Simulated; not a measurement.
Reactions of GeH₈Si₂ (`[SiH3][GeH2][SiH3]`).

Program: an electronic-structure code. Geometries: PBE0-D4/def2-TZVP. ΔE: electronic, gas phase. CCSD(T)/CBS adds triple-zeta CCSD(T) − MP2 to the extrapolated MP2 energy (def2 sets, frozen cores). This one scheme is used for every species, atoms too. No spin–orbit coupling; open shells (•) take unrestricted orbitals. Spin–orbit coupling would lower the free atoms: a little for F. Bonds to Ge are less sure, by a few kJ/mol each and by 10 to 20 or more in all where they break to atoms, as the def2 sets lack core-valence functions. Scalar relativity is left out up to krypton. Each species was taken in one conformer, which may not be the lowest.

(1) Order these by ΔE at CCSD(T)/CBS, lowest first. (Best estimate.)
A. `[SiH3][GeH2][SiH3]` + F• → `[SiH2][GeH2][SiH3]`• + H–F
B. `[SiH3][GeH2][SiH3]` + H–F → `[F][GeH2][SiH3]` + SiH₄
C. `[SiH3][GeH2][SiH3]` + `OC(O)(O)F` → `OC(O)(F)O[SiH3]` + `[SiH3][GeH3]`
D. `[SiH3][GeH2][SiH3]` → H• + `[SiH2][GeH2][SiH3]`•
E. `[SiH3][GeH2][SiH3]` + `CO[SiH](N)O` → `CO[SiH](N)O[SiH3]` + `[SiH3][GeH3]`
F. `[SiH3][GeH2][SiH3]` + `[AlH2][B]([SiH3])O[SiH3]` → `[AlH2][B]([SiH3])[SiH3]` + `[SiH3][O][GeH2][SiH3]`
G. `[SiH3][GeH2][SiH3]` + `C#C` → `C#[C][GeH2][SiH3]` + SiH₄
H. `[SiH3][GeH2][SiH3]` + `[SiH3][GeH2][GeH2][SiH2][GeH3]` → `[SiH3][GeH2][SiH2][GeH2][SiH3]` + `[GeH3][SiH2][GeH3]`

Largest T1 diagnostic: 0.015, for `[AlH2][B]([SiH3])[SiH3]`.

Answers

(1) A (-47.7 kcal/mol), E (-19.7 kcal/mol), C (-15.0 kcal/mol), B (-4.9 kcal/mol), G (+1.1 kcal/mol), H (+3.5 kcal/mol), F (+25.0 kcal/mol), D (+94.7 kcal/mol).

Wall times of runs on species here (2 to 17 atoms): PBE0-D4/def2-TZVP relaxation (18 runs), 0.76 to 98 s each on 2 to 4 threads, plus one NVIDIA H100 GPU for 3 of the runs; PBE0-D4/def2-TZVP vibrational analysis (11 runs), 1.2 s to 2.9 min each on 2 to 4 threads. They ran on various AMD EPYC, Arm Neoverse and Intel Xeon processors (where recorded). Some hosts and some GPUs were shared, and the program was a development build.
